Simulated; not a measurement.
The gradient vanishes at this geometry of TiCl3(OH).

```xyz
6

Ti     0.3299    -0.1753    -0.0173
Cl     1.8629     1.2365    -0.7168
Cl     0.8752    -0.9142     1.9802
Cl     0.2043    -1.8685    -1.4141
O     -1.2154     0.6326     0.0610
H     -2.0568     1.0890     0.1070
```
Charge 0, spin multiplicity 1.

### Question
A frequency calculation with B3LYP (VWN5)/def2-TZVP, unrestricted as run follows. What does it show?

### Answer
Saddle of order 2, 145i, 144i cm⁻¹. Harmonic wavenumbers (cm⁻¹): 145i, 144i, 120, 120, 147, 193 (the lowest ones). The lowest imaginary mode moves mainly H6. Stepping along it and relaxing lowers the energy by 0.11 kcal/mol: the bonds are kept, in a shape that is tetrahedral (that point against this one: sorted bond angles differing by up to 30°), and the point group is then C1 (first-order saddle, 42i cm⁻¹). Further pushes lead 0.02 kcal/mol lower still, to a minimum (same bonds, tetrahedral; Cs). At this point <S²> = 0.00.
